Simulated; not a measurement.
Spin states of GeH3(iBu), started from a rough parent molecule geometry. Each multiplicity (1, 3) was relaxed separately from this start (or a copy with other small noise):

```xyz
17

Ge     1.8026     0.9521    -0.0369
C      0.5859    -0.1051     1.0341
C     -0.7803    -0.4683     0.3641
C     -0.5732    -1.5120    -0.6575
C     -1.4172     0.8359    -0.2284
H      3.1242     0.9446     0.7123
H      2.1463     0.3656    -1.3492
H      1.4300     2.3389    -0.2198
H      0.3472     0.4697     1.9431
H      1.0615    -1.0752     1.3366
H     -1.4335    -0.8189     1.1242
H      0.1051    -1.1810    -1.4504
H     -1.5764    -1.7349    -1.1569
H     -0.2160    -2.4158    -0.2817
H     -0.8289     1.1383    -1.0856
H     -1.3613     1.6253     0.5187
H     -2.4162     0.6409    -0.5666
```

Charge 0. Energies are electronic, without zero-point terms. Runs at multiplicity 5 are not shown (unconverged, doubtful or too high), so this orders the listed states alone. The multiplicity alone is fixed; the spatial state is the one that the search reached.

Results with B3LYP (VWN5)/def2-TZVP (unrestricted):

| state | ΔE (kcal/mol) | <S²> | point group | bonding | Hessian |
|---|---|---|---|---|---|
| singlet | 0.0 | 0.00 | Cs | same bonds, tetrahedral | minimum |
| triplet | 70.2 | 2.01 | C1 | separated C4H9 + GeH3 (closest contact H···H 5.9 Å), [CH2]C(C)C.[GeH3] | no bound minimum reached, the pieces drift apart |

- singlet: distances Ge1–C2 1.985 Å, Ge1–H6 1.543 Å, Ge1–H7 1.542 Å, Ge1–H8 1.542 Å; angles at Ge1 108, 108, 108, 108, 112, 112°.
- triplet: distances Ge1–H6 1.544 Å, Ge1–H7 1.544 Å, Ge1–H8 1.544 Å; angles at Ge1 111, 111, 111°.

triplet: Which piece holds the spin is not read from the run.
triplet: Distances between the pieces and their soft modes are only loosely converged.
